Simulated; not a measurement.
Molecule: bromo(trifluoro)methane, CBrF$_{3}$ (charge 0, singlet). 
Structure (B3LYP-D3(BJ)/def2-TZVP minimum search):
```
C
F 1 1.3292
F 1 1.3292 2 108.76
F 1 1.3292 2 108.76 3 -118.30
Br 1 1.9489 2 110.17 3 120.85
```

Basis-set convergence of Hartree-Fock and MP2 correlation energies (hartree) with the program. Valence correlation only, unless marked. No spin-orbit coupling. The frozen core is the preceding noble-gas configuration, with the filled d and f shells of earlier blocks. No relativistic terms.

| basis | functions | E(HF) | E(corr, MP2) |
|---|---|---|---|
| cc-pVDZ | 83 | -2908.57532 | -0.80515 |
| cc-pVTZ | 163 | -2908.77065 | -1.06796 |
| cc-pVQZ | 288 | -2908.80070 | -1.16720 |
| cc-pV5Z | 468 | -2908.80831 | -1.20943 |

Extrapolating the two largest sets (X = 4 and 5) as X^-3: E(corr) = (125·(-1.20943) - 64·(-1.16720))/61 = -1.2537 Eh, an estimate of the basis-set limit. The largest set recovers 96.5 % of it, the smallest 64.2 %.
